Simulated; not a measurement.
Question: The mean radii <r> (bohr) of the occupied orbitals of an atom or ion are listed with their occupations. Calculated with a radial shooting solver on a logarithmic mesh with Libxc functionals: scalar-relativistic Kohn-Sham, OLYP, spin-polarised, spherical densities, point nucleus.

orbital  occ.      <r>
1s down     1  0.01386
1s up       1  0.01386
2s up       1  0.05821
2s down     1  0.05821
2p up       3  0.05412
2p down     3  0.05412
3s up       1   0.1502
3s down     1   0.1502
3p up       3   0.1543
3p down     3   0.1542
3d up       5   0.1402
3d down     5   0.1402
4s up       1   0.3257
4s down     1   0.3257
4p up       3   0.3505
4p down     3   0.3505
4d up       5   0.3640
4d down     5   0.3640
4f up       7   0.3617
4f down     7   0.3617
5s up       1   0.6815
5s down     1   0.6809
5p up       3   0.7678
5p down     3   0.7667
5d up       5   0.9061
5d down     5   0.9042
6s up       1    1.506
6s down     1    1.507
6p up       3    1.856
6p down     3    1.858
7s up       1    4.084
7s down     1    4.331
5f up       2    1.579
6d up       1    3.228

Name the element and its charge. Open shells, if any, are filled with parallel spins first.

Answer: Z = 91, protactinium, charge 0: Pa in [Rn] 5f2 6d1 7s2. The 1s radius gives Z: for a bare nucleus <r> = (2 gamma + 1)/(2Z) with gamma = sqrt(1 - (Z/c)^2), 0.01371 bohr for Z = 91, and screening makes it slightly larger (0.01386 here). The occupations add up to 91, and the charge is Z minus that.

Cost: the run behind this took 0.43 s of wall time on one thread (processor not recorded).
